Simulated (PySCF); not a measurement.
**Structure from NMR data**

Molecular formula: C5H9ClSi. Simulated spectra:

1H NMR (500 MHz, computed): δ 6.03 (m, 1H), 5.98 (m, 1H), 5.31 (m, 1H), 2.57 (m, 1H), 2.33 (m, 1H), 1.90 (m, 1H), 1.68 (m, 1H), 1.23 (m, 1H), 1.13 (m, 1H).

13C{1H} NMR (computed): δ 137.0 (CH), 133.2 (CH), 27.0 (CH2), 19.6 (CH2), 15.4 (CH2).

Non-relativistic, one conformer, no solvent model. σ from GIAO-PBE0/pcSseg-1; GFN2-xTB geometry; PySCF 2.14.0 with density-fitted response routines.

Chemical shifts δ = σref − σ; TMS for 1H (31.72 ppm) and 13C (186.93 ppm), all at this level.

Propose a structure and justify it.

## Answers


Rings plus π bonds: 2 (1 ring in the answer). 5 carbon signals for 5 carbons: no two carbons are equivalent. Carbon types of the structure: 2 × CH, 3 × CH2, leaving 1 H on heteroatoms. δC 137.0, 133.2: alkene CH; an sp2 carbon of a C=C bond. δC 27.0: allylic sp3 CH2; a saturated carbon with 2 carbon neighbours and no heteroatom attached. δC 19.6: allylic sp3 CH2 bonded to Si. δC 15.4: sp3 CH2 bonded to Si. δH 6.03, 5.98: hydrogen on an alkene CH; a vinylic proton, deshielded by the sp2 carbon and the C=C anisotropy. δH 2.57, 2.33: hydrogen on an allylic sp3 CH2; allylic position. δH 1.90, 1.68: hydrogen on an allylic sp3 CH2 bonded to Si; allylic position.

The compound is SMILES [Si@@H]1(Cl)CC=CCC1.

The data come from this structure; uniqueness wasn't tested.

Shifts are as computed. Against solution values, carbons near 30 ppm lie about +3 ppm off and those near 130 ppm about +5 ppm. Of 1211 compounds with measured shifts, 218 miss one by over three times the rms of a fit or turn the order of signals round; such compounds aren't used in these exercises. Multiplicities follow the n + 1 count of equivalent neighbours, as no J values were calculated; m marks all less simple cases, F and P coupling included.

The PBE0/pcSseg-1 NMR shielding run behind this (16 atoms in its input) needed 28 s of wall time on one thread of Arm Neoverse V1, with a peak memory of 0.82 GiB. The host was shared, so the time is rough.
